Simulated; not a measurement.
An input meant for Eu(CH2SiH3)3 (C3H15EuSi3) (charge 0, septet).

```yaml
crystal:
  periodic: [false, false, false]
  atoms:
    - {symbol: Eu, position_ang: [-0.555929, 0.077726, 0.166570]}
    - {symbol: C, position_ang: [1.809988, 0.432314, 0.815266]}
    - {symbol: Si, position_ang: [2.411339, 0.133811, -0.896613]}
    - {symbol: H, position_ang: [2.158907, 1.445503, 1.007866]}
    - {symbol: H, position_ang: [1.790780, -0.393691, 1.595774]}
    - {symbol: H, position_ang: [0.925111, -0.585755, -1.618466]}
    - {symbol: H, position_ang: [2.826945, 1.008545, -1.570456]}
    - {symbol: H, position_ang: [3.305874, -1.278484, -1.080248]}
    - {symbol: C, position_ang: [-0.882966, 2.421077, -0.142455]}
    - {symbol: Si, position_ang: [-1.350241, 2.665512, 2.006248]}
    - {symbol: H, position_ang: [-0.196983, 2.783528, -0.430626]}
    - {symbol: H, position_ang: [-1.885774, 2.503353, -0.730686]}
    - {symbol: H, position_ang: [-1.249732, 1.134081, 2.245706]}
    - {symbol: H, position_ang: [-0.112354, 3.210750, 2.535403]}
    - {symbol: H, position_ang: [-2.649967, 3.223097, 2.367193]}
    - {symbol: C, position_ang: [-0.745281, -2.630997, 0.335579]}
    - {symbol: Si, position_ang: [-1.139477, -2.653805, -1.474420]}
    - {symbol: H, position_ang: [0.573435, -2.980001, 0.431964]}
    - {symbol: H, position_ang: [-1.162404, -2.898250, 1.129110]}
    - {symbol: H, position_ang: [-1.556421, -1.276405, -2.137929]}
    - {symbol: H, position_ang: [-0.181164, -3.181646, -2.615023]}
    - {symbol: H, position_ang: [-2.284718, -3.564008, -1.533740]}
basis:
  gaussian: {orbitals: def2-mTZVPP}
magnetization: {spin_polarized: true, initial_magnetization: 6}
hamiltonian: {xc: {name: B3LYP5}, pseudopotentials: {relativity: none}}
scf: {lower_state_search: full}
relax: {f_tol: 0.0001, max_steps: 1}
```

```sh
$ dft run in.yaml --threads 4 --pin off --events-out ev --progress --plain --max-ram 6963MiB
```

Shortened log:

```
Functional definition: B3LYP5
basis functions trapped inside cores are left out: 1
2914 factors; integrals over basis functions are off by at most 3.4e-4 eV
mean field evaluation 1: about -46264.3206 eV, gradient 1.0e2 eV
mean field evaluation 2: about -46264.3610 eV, gradient 9.9e1 eV
mean field evaluation 4: about -46190.5193 eV, gradient 1.5e2 eV
mean field evaluation 8: about -46303.9614 eV, gradient 1.7e1 eV
mean field evaluation 16: about -46304.8058 eV, gradient 6.8e-1 eV
mean field evaluation 32: about -46201.3722 eV, gradient 9.8e1 eV
mean field evaluation 64: about -46304.7338 eV, gradient 3.9e0 eV
mean field evaluation 96: about -46229.0651 eV, gradient 3.6e1 eV
mean field evaluation 128: about -46304.7260 eV, gradient 3.9e0 eV
mean field evaluation 160: about -46303.4476 eV, gradient 1.7e1 eV
mean field evaluation 192: about -46303.6574 eV, gradient 1.9e1 eV
mean field evaluation 224: about -46260.9316 eV, gradient 9.4e1 eV
mean field evaluation 256: about -46163.1922 eV, gradient 1.2e2 eV
mean field evaluation 288: about -46283.7060 eV, gradient 2.4e1 eV
mean field evaluation 320: about -46304.8083 eV, gradient 4.0e-2 eV
mean field evaluation 352: about -46304.8071 eV, gradient 1.4e-1 eV
mean field evaluation 384: about -46287.7322 eV, gradient 2.5e1 eV
mean field -46304.80834657 eV, -1701.6703202102 hartree, gradient 2.5e-5 eV, S^2 12.639057; 17 other end points of the search recorded, 0 dependent functions left out
reference -46304.80880952 eV, -1701.6703372232 hartree; 58, 52 occupied and 223, 229 virtual orbitals, 2914 factors
relax step   1: F+E_penalty+E_count = -46304.80834657 eV  Δ(F+E_penalty+E_count) = +0.000e0 eV  max|allowed force component| = 1.949e1 eV/Å  Δτ_max = 0.0000 Å  (758 SCF iters, accepted)
Error: geometry relaxation did not converge after 1 steps: max|allowed force component| = 1.95e1 eV/Å (threshold 1.0e-4). Raise `relax.max_steps` over both its present limit and 1, loosen `relax.f_tol`, or start from a geometry closer to equilibrium. Where this run's directory can be resumed (`checkpoint.write`), a resume goes on for up to `relax.max_steps` more
```

What is wrong with this run?

The relaxation is allowed too few steps for its threshold. The SCF steps converged, but the relaxation ran out of steps.

Time and hardware: the calculation behind this (22 atoms in its input) lasted 4 min of wall time on 4 threads of Arm Neoverse V2. The host was shared with other jobs. The program was a development build.
